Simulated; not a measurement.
Reactions of AlB$_{2}$H$_{7}$OSi (`BOB[SiH2][AlH2]`).

Isolated molecules relaxed with PBE0-D4/def2-TZVP; ΔE leaves out vibrations. CCSD(T)/CBS is the MP2 limit (def2-TZVPP, def2-QZVPP) plus CCSD(T) − MP2 in def2-TZVPP, frozen cores. This one scheme is used for every species. Functionals use def2-TZVPP. For As outer-core shells are correlated without core-valence functions, which leaves a few kJ/mol of doubt a bond. Scalar relativity is left out up to krypton. Each species was taken in one conformer, which may not be the lowest. Close contacts that the SMILES don't draw, and that count in the energies: Cl···B 2.28 Å in `B[SiH2][SiH2]Cl`; H···Al 2.01 Å in `[AlH2][S][AlH][SiH3]`.

```json
{"reaction": "`BOB[SiH2][AlH2]` + `C1=C[SiH2]C1` → `[AlH2][C]1=C[SiH2]C1` + `BOB[SiH3]`", "HF/CBS(def2) (eV)": "-0.04", "ωB97M-V (eV)": "0.09", "ωB97X-V (eV)": "0.13"}
{"reaction": "`BOB[SiH2][AlH2]` + `N[AsH2]` → `B[AsH]N` + `OB[SiH2][AlH2]`", "HF/CBS(def2) (eV)": "1.19", "ωB97M-V (eV)": "1.04", "ωB97X-V (eV)": "1.01"}
{"reaction": "`BOB[SiH2][AlH2]` + `CC(N)=S` → `CC(=S)[NH][AlH2]` + `BOB[SiH3]`", "HF/CBS(def2) (eV)": "-0.95", "ωB97M-V (eV)": "-0.79", "ωB97X-V (eV)": "-0.74"}
{"reaction": "`BOB[SiH2][AlH2]` + `[SiH3][SiH2]Cl` → `B[SiH2][SiH2]Cl` + `OB[SiH2][AlH2]`", "HF/CBS(def2) (eV)": "1.96", "ωB97M-V (eV)": "1.39", "ωB97X-V (eV)": "1.41"}
{"reaction": "`BOB[SiH2][AlH2]` + `C[SiH2]N` → `BN[SiH2]C` + `OB[SiH2][AlH2]`", "HF/CBS(def2) (eV)": "-0.20", "ωB97M-V (eV)": "-0.31", "ωB97X-V (eV)": "-0.31"}
{"reaction": "`BOB[SiH2][AlH2]` + `[SiH3][AlH][SH]` → `[AlH2][S][AlH][SiH3]` + `BOB[SiH3]`", "HF/CBS(def2) (eV)": "-1.12", "ωB97M-V (eV)": "-1.22", "ωB97X-V (eV)": "-1.14"}
{"reaction": "`BOB[SiH2][AlH2]` + H–F → `F[SiH2][AlH2]` + `BOB`", "HF/CBS(def2) (eV)": "-1.78", "ωB97M-V (eV)": "-1.31", "ωB97X-V (eV)": "-1.32"}
{"reaction": "`BOB[SiH2][AlH2]` + `C=CNC` → `BN(C)C=C` + `OB[SiH2][AlH2]`", "HF/CBS(def2) (eV)": "-0.27", "ωB97M-V (eV)": "-0.46", "ωB97X-V (eV)": "-0.44"}
```

**Question.** Give the CCSD(T)/CBS values in the same order. (Best estimate.)

**Answer.** The program gave: 0.11, 0.96, -0.80, 1.41, -0.31, -1.18, -1.26, -0.52 eV.

Largest T1 diagnostic: 0.017, for `CC(=S)[NH][AlH2]`.

Wall times of runs on species here (2 to 13 atoms): PBE0-D4/def2-TZVPP single point (20 runs), 0.15 to 8.5 s each; B97M-V/def2-TZVPP single point (18 runs), 0.45 to 20 s each; wB97M-V/def2-TZVPP single point (20 runs), 0.55 to 29 s each; MP2/def2-QZVPP single point (17 runs), 9 to 48 s each; PBE0-D4/def2-TZVP relaxation (20 runs), 0.76 s to 2.9 min each; PBE0-D4/def2-TZVP vibrational analysis (18 runs), 1.2 s to 4.4 min each. They ran on 2 to 4 threads of various AMD EPYC, Arm Neoverse and Intel Xeon processors (where recorded). Some hosts were shared, so the times are rough. The program was a development build.
